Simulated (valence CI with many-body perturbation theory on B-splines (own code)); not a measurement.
## Fl CX: calculated level list

Level of theory: valence CI with perturbative core correlation (CI+MBPT): three valence electrons over a frozen Dirac-Fock core [He], a basis of 11 s, 11 p, 10 d, 8 f, 5 g, 2 h functions for each j, with the one-electron correlation potential Σ1 (screened to all orders), the two-electron term Σ2, the three-electron term Σ3, Breit, model QED; selected single and double excitations, second order for the rest, scaled by the run's own slope (own B-spline code, finite nucleus).

No measured spectrum was set against this ion. As an estimate, large intervals hold to a few tenths of a per cent, small ones and those within an open d or f shell to about a per cent. The start configuration was taken from a lighter ion of the sequence.

Levels 91 to 135 of 226, with energies above the lowest level, (2s^2 2p1/2) J=1/2. "Leading %" is the weight of the configuration and term that name the level; weights of strongly mixed levels are sums over their largest components and can fall short. In the jj column 3d3/2^4 stands for four electrons in 3d with j = 3/2.

```
No.  Configuration  Term    J  E (Ry)  Leading %                 Leading jj      g
 91         2p2 3s    2P  1/2  3399.8         64      2p1/2 2p3/2 3s (96 %)  1.249
 92         2p2 3s    2D  3/2  3400.1         61      2p1/2 2p3/2 3s (97 %)  0.885
 93         2p2 3p   4P°  1/2  3403.2         50  2p1/2 2p3/2 3p1/2 (100 %)  1.694
 94         2p2 3p   4D°  3/2  3403.3         51  2p1/2 2p3/2 3p1/2 (100 %)  1.062
 95         2p2 3p   2F°  5/2  3403.4         51  2p1/2 2p3/2 3p1/2 (100 %)  0.971
 96         2p2 4d    2D  5/2  3409.7         38       2p1/2^2 4d5/2 (98 %)  1.179
 97         2p2 4f   2F°  5/2  3410.2         43       2p1/2^2 4f5/2 (97 %)  0.836
 98         2p2 3p   2P°  3/2  3414.2         44   2p1/2 2p3/2 3p1/2 (98 %)  1.243
 99         2p2 4f   2F°  7/2  3420.9         39       2p1/2^2 4f7/2 (98 %)  1.123
100         2s2 5s    2S  1/2  3560.1         98             2s^2 5s (98 %)  1.982
101         2s2 5p   2P°  1/2  3561.9         98          2s^2 5p1/2 (98 %)  0.646
102       2s 2p 5s   4P°  1/2  3578.4         76        2s 2p1/2 5s (100 %)  2.165
103       2s 2p 5p    4D  1/2  3579.8         65     2s 2p1/2 5p1/2 (100 %)  0.406
104       2s 2p 5s   4P°  3/2  3580.9         56        2s 2p1/2 5s (100 %)  1.454
105       2s 2p 5s   2P°  1/2  3581.6         87        2s 2p1/2 5s (100 %)  0.742
106       2s 2p 5p    4D  3/2  3582.3         38     2s 2p1/2 5p1/2 (100 %)  1.008
107       2s 2p 5p    4P  1/2  3583.3         40     2s 2p1/2 5p1/2 (100 %)  1.610
108         2p2 5s    4P  1/2  3617.4         44          2p1/2^2 5s (97 %)  1.982
109         2s2 5p   2P°  3/2  3618.5         98          2s^2 5p3/2 (98 %)  1.320
110         2p2 5p   2P°  1/2  3618.6         48       2p1/2^2 5p1/2 (97 %)  0.645
111         2s2 5d    2D  3/2  3619.7         98          2s^2 5d3/2 (98 %)  0.785
112         2s2 5d    2D  5/2  3631.9         97          2s^2 5d5/2 (97 %)  1.187
113         2s2 5f   2F°  5/2  3632.4         97          2s^2 5f5/2 (97 %)  0.843
114       2s 2p 5p    4P  3/2  3636.7         30     2s 2p1/2 5p3/2 (100 %)  1.348
115       2s 2p 5d   4F°  3/2  3637.7         54     2s 2p1/2 5d3/2 (100 %)  0.713
116         2s2 5f   2F°  7/2  3638.0         98          2s^2 5f7/2 (98 %)  1.130
117         2s2 5g    2G  7/2  3638.0         98          2s^2 5g7/2 (98 %)  0.875
118       2s 2p 5p    2D  5/2  3639.4         44     2s 2p1/2 5p3/2 (100 %)  1.267
119       2s 2p 5p    2D  3/2  3639.5         38     2s 2p1/2 5p3/2 (100 %)  1.256
120       2s 2p 5p    2P  1/2  3639.5         45     2s 2p1/2 5p3/2 (100 %)  1.407
121       2s 2p 5d   2F°  5/2  3640.3         40     2s 2p1/2 5d3/2 (100 %)  0.949
122       2s 2p 5d   2D°  3/2  3640.5         29     2s 2p1/2 5d3/2 (100 %)  0.968
123       2s 2p 5d   4D°  1/2  3640.6         51     2s 2p1/2 5d3/2 (100 %)  0.515
124         2s2 5g    2G  9/2  3641.3         98          2s^2 5g9/2 (98 %)  1.098
125       2s 2p 3p    4D  7/2  3648.2        100     2s 2p3/2 3p3/2 (100 %)  1.351
126       2s 2p 5d   4D°  5/2  3649.9         27     2s 2p1/2 5d5/2 (100 %)  1.207
127       2s 2p 3p    2P  3/2  3650.0         55     2s 2p3/2 3p3/2 (100 %)  1.416
128       2s 2p 5f    4G  5/2  3650.3         42     2s 2p1/2 5f5/2 (100 %)  0.849
129       2s 2p 5d   2F°  7/2  3652.5         43      2s 2p1/2 5d5/2 (97 %)  1.186
130       2s 2p 3p    4P  5/2  3652.5         54      2s 2p3/2 3p3/2 (99 %)  1.339
131       2s 2p 5d   2F°  5/2  3652.7         32     2s 2p1/2 5d5/2 (100 %)  1.164
132       2s 2p 5d   2P°  3/2  3652.8         40     2s 2p1/2 5d5/2 (100 %)  1.183
133       2s 2p 5f    2G  7/2  3653.0         42     2s 2p1/2 5f5/2 (100 %)  0.942
134       2s 2p 5f    4G  5/2  3653.1         31      2s 2p1/2 5f5/2 (99 %)  0.881
135       2s 2p 5f    4F  3/2  3653.2         45     2s 2p1/2 5f5/2 (100 %)  0.705
```

Timing: the run behind this took 2.1 min (wall time) on one thread of Arm Neoverse V1. The host was shared with other jobs, which can slow a run.
